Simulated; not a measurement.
**Question.** Name a neutral molecule of C, Mo, N, O and H with HOMO energy (B3LYP/def2-TZVPP) between -6.80 and -6.50 eV and HOMO–LUMO gap (PBE0/def2-TZVPP) between 5.75 and 6.05 eV (PBE0-D4/def2-TZVP geometry).

**Answer.** `C[N]=[Mo]([OH])(=[N]C)[O]C` (-6.53 eV, 6.02 eV); `C[N]=[Mo]([NH2])([NH2])=[O]` (-6.76 eV, 5.98 eV); `C[N]=[Mo]([CH3])([OH])=[N]C` (-6.63 eV, 5.80 eV). Other molecules can fit too; these were computed, each in one conformer that needn't be the lowest.

B3LYP here is the variant with VWN-RPA as its local correlation; programs differ in this.

Wall time of a run on species here: PBE0-D4/def2-TZVP vibrational analysis, 2.2 min. It ran on 8 threads of AMD EPYC 7B13. Shared host; development build.
